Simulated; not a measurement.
1,2-elimination

Start structure (CH₄BClO, singlet), relaxed at PBE0-D4/def2-TZVP:

| atom | x (Å) | y (Å) | z (Å) |
| --- | --- | --- | --- |
| B1 | -0.2117 | 0.1187 | 0.4614 |
| O2 | -0.5790 | -0.9549 | 1.1884 |
| C3 | 0.4384 | -0.0316 | -0.9436 |
| H4 | 0.5473 | -1.0774 | -1.2338 |
| Cl5 | -0.4880 | 1.7430 | 1.1506 |
| H6 | -0.9686 | -0.7275 | 2.0380 |
| H7 | 1.4229 | 0.4451 | -0.9620 |
| H8 | -0.1613 | 0.4846 | -1.6990 |

The step: CH₄BClO ([CH3][B]([OH])[Cl]) → CH₂BCl ([CH2][B][Cl]) + H₂O (still joined by a long B–O bond); bonds formed: O2–H4; bonds broken: C3–H4; bonds weakened to dative contacts: B1–O2. Program: an electronic-structure code. Basis: def2-TZVPP and def2-QZVPP. Cores are frozen in the correlated methods. Extrapolation: Hartree–Fock as exp(−7.88 √X), correlation as X^−2.97. Energies below are by CCSD(T) at an estimated basis limit (MP2 extrapolated from triple and quadruple zeta, plus CCSD(T) − MP2 in triple zeta).

Q: What are the electronic barrier and the energy of the step, from the start structure to the end structure? (To be estimated.)

A: By the calculation: Barrier 3.798 eV; step energy 3.091 eV (uphill); reverse barrier, their difference, 0.707 eV. Barrier and step energy count from the start structure, the reverse barrier from the end structure.

The saddle point: One imaginary mode of 1413i cm⁻¹.
```
 pair  start (Å)  saddle (Å)  end (Å)
O2–H4       2.67        1.15     0.97
B1–O2       1.35        1.55     1.59
C3–H4       1.09        1.61     2.57
```

Zero-point energy (harmonic, PBE0-D4): ZPE is 1.557 eV at the start and 1.392 eV at the saddle, so the barrier goes from 3.798 to 3.632 eV.

First-order rate constant out of the start structure at 898 K by transition-state theory, with harmonic vibrational free energies alone and no tunnelling: ΔA‡ = 3.714 eV, so k = (kB T/h) exp(−ΔA‡/kB T) ≈ 10^-8 s⁻¹ (an order of magnitude at best: rotation, the number of equivalent paths and anharmonicity are left out).

No T1 diagnostic of these runs exceeds 0.013.

Labels in which every atom is bracketed show which atoms are joined, not bond orders.

For scale, one of the runs: CCSD(T)/def2-TZVPP, 191 basis functions, launched by `dft run in.yaml --threads 2 --pin off --events-out ev --progress --plain --max-ram 4352MiB`. Time: 66 s of wall clock on 2 CPU threads of an Arm Neoverse V2; the host was shared. Peak host memory: 2.1 GiB.
